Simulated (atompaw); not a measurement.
## Building the PAW (atompaw) potential for B (PBE, scalar-relativistic).

```json
{
  "Element": "B (Z = 5)",
  "Generator": "atompaw 4.2.0.5",
  "Type": "PAW",
  "Functional": "PBE",
  "Relativity": "scalar-relativistic",
  "Frozen core": "[He]",
  "Valence charge": "3",
  "Reference configuration": "2s2 2p0.75 (charge +0.25)",
  "Partial waves": "2s (bound): rc 2.05 bohr; 2s channel at -0.25 Ry: rc 1.20 bohr; 2p (bound): rc 2.05 bohr; 2p channel at 0.05 Ry: rc 2.05 bohr; 3d channel at 0.2 Ry: rc 1.95 bohr; 3d channel at 2.25 Ry: rc 2.05 bohr",
  "Local potential": "troulliermartins scheme with l = 3 at 0.5 Ry, radius 1.65 bohr",
  "Core correction": "smooth core density matched at 1.95 bohr",
  "Augmentation charge": "sinc compensation charge, radius 1.60 bohr; PAW radius 2.05 bohr; waves and projectors: custom rrkj gramschmidtortho"
}
```

Question: Does the generator finish with these settings?

Answer: No. atompaw 4.2.0.5 stopped with "atompaw: The overlap operator has at least one negative eigenvalue!": the overlap operator built from these waves and projectors is not positive definite.

The atompaw run behind this lasted 0.21 s of wall time on one thread (processor not recorded).
